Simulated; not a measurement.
# Nudged elastic band run: Cl2GaH2

input.yaml

```yaml
crystal:
  periodic: [false, false, false]
  atoms:
    - { symbol: Ga, position_ang: [0.0, 0.0, -0.248069] }
    - { symbol: H, position_ang: [0.0, 0.0, 1.299002] }
    - { symbol: Cl, position_ang: [1.802734, 0.0, -1.394764] }
    - { symbol: Cl, position_ang: [-1.802734, 0.0, -1.394764] }
    - { symbol: H, position_ang: [0.0, 0.0, 4.098594] }
magnetization:
  spin_polarized: true
  initial_magnetization: 1
basis:
  gaussian: { orbitals: def2-SVP }
hamiltonian:
  xc: pbe0
  dispersion: d4
neb:
  order_check: false
  images: 6
  f_tol: 0.05
  max_iterations: 60
  climbing: false
  final_atoms:
    - { symbol: Ga, position_ang: [0.0, 0.0, -0.5511714] }
    - { symbol: H, position_ang: [0.0, 0.0, 2.7322246] }
    - { symbol: Cl, position_ang: [1.866176, 0.0, -1.6574174] }
    - { symbol: Cl, position_ang: [-1.866176, 0.0, -1.6574174] }
    - { symbol: H, position_ang: [0.0, 0.0, 3.4937806] }
  initial_path:
    images:
      - { positions_ang: [[0.0, 0.0, -0.248069], [0.0, 0.0, 1.299002], [1.802734, 0.0, -1.394764], [-1.802734, 0.0, -1.394764], [0.0, 0.0, 4.098594]] }
      - { positions_ang: [[0.0, 0.0, -0.1771922], [0.0, 0.0, 1.44785851], [1.84189571, 0.0, -1.31626006], [-1.84189571, 0.0, -1.31626006], [0.0, 0.0, 3.7218528]] }
      - { positions_ang: [[0.0, 0.0, -0.1063154], [0.0, 0.0, 1.59671503], [1.88105743, 0.0, -1.23775611], [-1.88105743, 0.0, -1.23775611], [0.0, 0.0, 3.3451116]] }
      - { positions_ang: [[0.0, 0.0, -0.0354386], [0.0, 0.0, 1.74557154], [1.92021914, 0.0, -1.15925217], [-1.92021914, 0.0, -1.15925217], [0.0, 0.0, 2.9683704]] }
      - { positions_ang: [[0.0, 0.0, -0.07873894], [0.0, 0.0, 1.95031763], [1.92928229, 0.0, -1.19677409], [-1.92928229, 0.0, -1.19677409], [0.0, 0.0, 2.88196849]] }
      - { positions_ang: [[0.0, 0.0, -0.23621643], [0.0, 0.0, 2.21095329], [1.90824686, 0.0, -1.35032186], [-1.90824686, 0.0, -1.35032186], [0.0, 0.0, 3.08590586]] }
      - { positions_ang: [[0.0, 0.0, -0.39369391], [0.0, 0.0, 2.47158894], [1.88721143, 0.0, -1.50386963], [-1.88721143, 0.0, -1.50386963], [0.0, 0.0, 3.28984323]] }
      - { positions_ang: [[0.0, 0.0, -0.5511714], [0.0, 0.0, 2.7322246], [1.866176, 0.0, -1.6574174], [-1.866176, 0.0, -1.6574174], [0.0, 0.0, 3.4937806]] }
```

Command:

```bash
$ dft run input.yaml --threads 2 --pin off --max-ram 3072MiB --backend cpu --events-out ev --progress --plain --runs-dir out
```

Output, in part (warnings, iteration lines, the closing report on the highest movable image, with atoms numbered from 0):

```
NEB end point (image 0): max|allowed force component| = 1.204e-3 eV/Å (the criterion of neb.relax_end_points is 1.000e-2)
NEB end point (image 7): max|allowed force component| = 2.809e-3 eV/Å (the criterion of neb.relax_end_points is 1.000e-2)
NEB iter   1: max|band force component| = 2.530e0 eV/Å  barrier→ = 0.1961 eV  barrier← = 1.2522 eV  Δτ_max = 0.1118 Å  (235 SCF iters)
NEB iter   2: max|band force component| = 9.388e-1 eV/Å  barrier→ = 0.0242 eV  barrier← = 1.0803 eV  Δτ_max = 0.0683 Å  (188 SCF iters)
NEB iter   3: max|band force component| = 3.427e-1 eV/Å  barrier→ = 0.0238 eV  barrier← = 1.0799 eV  Δτ_max = 0.0184 Å  (173 SCF iters)
NEB iter   4: max|band force component| = 8.721e-2 eV/Å  barrier→ = 0.0233 eV  barrier← = 1.0794 eV  Δτ_max = 0.0065 Å  (161 SCF iters)
NEB iter   5: max|band force component| = 1.591e-2 eV/Å  barrier→ = 0.0234 eV  barrier← = 1.0795 eV  Δτ_max = 0.0000 Å  (329 SCF iters)
Total energy: -77426.52531787 eV, -2845.3723238480 hartree
Atom 0 at    -0.000000     0.000000    -0.067546 Å, force    -0.000000     0.000000    -0.008223 eV/Å
Atom 1 at     0.000000    -0.000000     1.489363 Å, force     0.000000    -0.000000    -0.017537 eV/Å
Atom 2 at     1.806802    -0.000000    -1.208973 Å, force     0.000431    -0.000000    -0.009309 eV/Å
Atom 3 at    -1.806802    -0.000000    -1.208973 Å, force    -0.000431    -0.000000    -0.009309 eV/Å
Atom 4 at     0.000000     0.000000     3.356128 Å, force    -0.000000    -0.000000     0.044378 eV/Å
Dipole moment:     0.000000    -0.000000     0.353270 e Å
```

The run converged. No image climbed, so the highest image needn't sit at the top of the path.

Final band (atoms are numbered from 1 in the order of the input):

```csv
image,path coordinate (Å),energy (kJ/mol),Ga1–H2 (Å),H2–H5 (Å)
0,0.00,0.0,1.55,2.80
1,0.42,0.5,1.55,2.34
2,0.83,2.3,1.56,1.87
3,1.25,-2.9,1.67,1.32
4,1.66,-85.1,2.13,0.80
5,2.08,-97.7,2.54,0.77
6,2.49,-101.1,2.91,0.76
7,2.91,-101.9,3.28,0.76
```

Time of the run: 85 s on 2 threads of Arm Neoverse V1, with other jobs on the host, peak memory 0.27 GiB.
